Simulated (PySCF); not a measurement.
Ligands exchanged one at a time, Sn Cl-OCH3. Gas-phase values, no solvent. One relaxed conformer stands for each flexible species; it need not be the lowest. Strings in code marks are SMILES.

The HOMO from two functionals at the same geometries (PBE0-D3(BJ)/def2-SVP), both in PySCF: PBE-D3(BJ)/def2-TZVP and TPSSh-D3(BJ)/def2-TZVP. 

```
species                                                                                                   PBE-D3(BJ)/def2-TZVP (eV)
--------------------------------------------------------------------------------------------------------  -------------------------
1 of 4 Cl replaced by OCH3 (`[Sn]([Cl])([Cl])([O]C)[Cl]`)                                                                     -7.10
2 of 4 Cl replaced by OCH3 (`C[O][Sn]([Cl])([Cl])[O]C` (C–O–Sn–Cl torsion 65°, Cl–Sn–O–C torsion -168°))                      -6.85
3 of 4 Cl replaced by OCH3                                                                                                    -6.63
4 of 4 Cl replaced by OCH3                                                                                                    -6.34
```

Q: What does TPSSh-D3(BJ)/def2-TZVP give for each?

A: 
- 1 of 4 Cl replaced by OCH3 (`[Sn]([Cl])([Cl])([O]C)[Cl]`): -7.87
- 2 of 4 Cl replaced by OCH3 (`C[O][Sn]([Cl])([Cl])[O]C` (C–O–Sn–Cl torsion 65°, Cl–Sn–O–C torsion -168°)): -7.62
- 3 of 4 Cl replaced by OCH3: -7.39
- 4 of 4 Cl replaced by OCH3: -7.09
Over these rows, drawn at random from the members with no instability flagged (it was tested for open shells, ions and some series alone), PBE minus TPSSh-D3(BJ): mean +0.76 eV, from +0.75 eV to +0.77 eV.
